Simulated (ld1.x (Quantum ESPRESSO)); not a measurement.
# Building the TM potential for zirconium (Zr) (PBE, non-relativistic).

Input for ld1.x (Quantum ESPRESSO) 7.5:

```
&input
   title='Zr', zed=40., rel=0, dft='PBE', iswitch=3,
   config='[Kr] 4d3 5s1 5p0',
   nld=3, rlderiv=2.15, eminld=-6.0, emaxld=5.0, deld=0.02
 /
 &inputp
   pseudotype=2, tm=.true., lloc=1,
   nlcc=.false.,
   file_pseudopw='Zr.UPF', file_wfcaegen='ae.wfc', file_wfcncgen='nc.wfc', file_beta='beta', file_chi='chi'
 /
3
4S  1  0   2.00   0.00  1.55  1.55  0.0
4D  3  2   3.00   0.00  1.95  1.95  0.0
4P  2  1   6.00   0.00  0.45  0.45  0.0
 &test
   configts(1)='4s2 4p6 4d3 5s1 5p0'
 /
```

Command:

```bash
ld1.x < Zr.in > Zr.out
```

Output (shortened: banner, matrices, multipoles, cross overlaps and the repeated all-electron block are left out):

```
[... start of the log left out ...]
     ------------------------ End of All-electron run ------------------------

     --------------------- Generating NC pseudopotential ---------------------

      Generating local pot.: lloc=1, matching radius rcloc =   0.4500

      Wfc   4S  rcut= 1.547  Using Troullier-Martins method

      Wfc   4D  rcut= 1.937  Using Troullier-Martins method

       Warning: n=2, l=1 expected 0 nodes, found 1
       Setting wfc to zero for this iteration
       (This warning will only be printed once per wavefunction)

     ------------------- End of pseudopotential generation -------------------

     Computing logarithmic derivative in   2.15414

       Warning: n=3, l=2 expected 0 nodes, found 1
       Setting wfc to zero for this iteration
       (This warning will only be printed once per wavefunction)

       Warning: n=2, l=0 expected 1 nodes, found 0
       Setting wfc to zero for this iteration
       (This warning will only be printed once per wavefunction)

       Warning: n=1, l=0 expected 0 nodes, found 2
       Setting wfc to zero for this iteration
       (This warning will only be printed once per wavefunction)

 %%%%%%%%%%%%%%%%%%%%%%%%%%%%%%%%%%%%%%%%%%%%%%%%%%%%%%%%%%%%%%%%%%%%%%%%%%%%%%
     Error in routine run_pseudo (1):
     Errors in PS-KS equation
 %%%%%%%%%%%%%%%%%%%%%%%%%%%%%%%%%%%%%%%%%%%%%%%%%%%%%%%%%%%%%%%%%%%%%%%%%%%%%%

     stopping ...
```

The run stopped because the pseudo-atom solver did not find the valence states with the expected number of nodes, which is the usual sign of a ghost state.

The run took about 0.36 s on one core of a shared server CPU.
